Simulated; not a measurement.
The structure below was handed to an optimiser as a first guess. [CH3]+, start shape: trigonal planar.

```xyz
4

C      0.0000     0.0000     0.0000
H      1.1311     0.0000     0.0000
H     -0.5656     0.9796     0.0000
H     -0.5656    -0.9796     0.0000
```
Charge +1, spin multiplicity 1.

**Question.** Does this structure survive relaxation with frozen-core CCSD(T)/def2-TZVP, restricted, and what comes out?

**Answer.** After 4 energy evaluations the energy has fallen by 1.63 kcal/mol and the intended bonds are there, in a shape that is trigonal planar. The end point (D3h): minimum.

Final geometry:
Bond lengths (Å): C1–H2 1.093, C1–H3 1.093, C1–H4 1.093; angles (°): H2–C1–H3 120.0, H2–C1–H4 120.0, H3–C1–H4 120.0.

Bonds are judged by distance (1.2 times the sum of covalent radii, 1.32 for bridging hydrogen, 1.5 where pieces are held stiffly; atoms across a flat four-ring of two O, N, S or halogen bridges, and doubly bridged s-block atoms, are not joined).
